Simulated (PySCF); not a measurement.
C₆H₇, SMILES [C]1=CCCC=C1 (connectivity only; charge and spin as stated), charge +1, multiplicity 1. Heavy atoms are numbered as in [C:1]1=[CH:2][CH2:3][CH2:4][CH:5]=[CH:6]1. Hydrogens are named by the atom that carries them.

Geometry: ωB97X-D3(BJ)/def2-SVP. The spin state was assumed, not searched. The isomer is the one that the SMILES or the coordinates give; other isomers of the formula were not compared. One conformer was computed; it need not be the lowest.

Level of theory: PBE0/def2-TZVP in PySCF.

ESP charges are fitted to the potential on shells at 1.4 to 2.0 van der Waals radii. Atomic charges (e), one atom of each kind:

```
atom        IAO  Löwdin  ESP fit  meta-Löwdin  Mulliken
--------  -----  ------  -------  -----------  --------
C1         0.26    0.17     0.31         0.25      0.18
C2 (CH)   -0.12   -0.02    -0.24        -0.08     -0.10
C3 (CH2)    [?]   -0.16    -0.23        -0.15     -0.21
C4 (CH2)  -0.29   -0.20    -0.09        -0.22     -0.20
C5 (CH)    0.03    0.03    -0.02         0.07     -0.03
C6 (CH)     [?]   -0.09    -0.12        -0.13     -0.10
H on C2     [?]    0.19     0.30         0.22      0.24
H on C3     [?]    0.17     0.19         0.16      0.19
H on C4    0.20    0.17     0.13         0.17      0.19
H on C5     [?]    0.18     0.20         0.18      0.21
H on C6    0.23    0.19     0.21         0.20      0.22
```

### Question
Fill in the missing entries. (An estimate is asked for; the answer gives what the named calculation found.)

### Answer

- C3 (CH2), IAO: -0.22
- C6 (CH), IAO: -0.17
- H on C2, IAO: 0.25
- H on C3, IAO: 0.19
- H on C5, IAO: 0.22

Computed Mayer and Wiberg (Löwdin basis) orders of the bonds:
```json
[
 {"bond": "C1–C2", "Mayer": "1.99", "Wiberg": "2.07"},
 {"bond": "C2–C3", "Mayer": "0.87", "Wiberg": "1.06"},
 {"bond": "C3–C4", "Mayer": "1.00", "Wiberg": "1.17"},
 {"bond": "C4–C5", "Mayer": "1.03", "Wiberg": "1.22"},
 {"bond": "C1–C6", "Mayer": "1.33", "Wiberg": "1.51"},
 {"bond": "C5–C6", "Mayer": "1.57", "Wiberg": "1.71"}
]
```
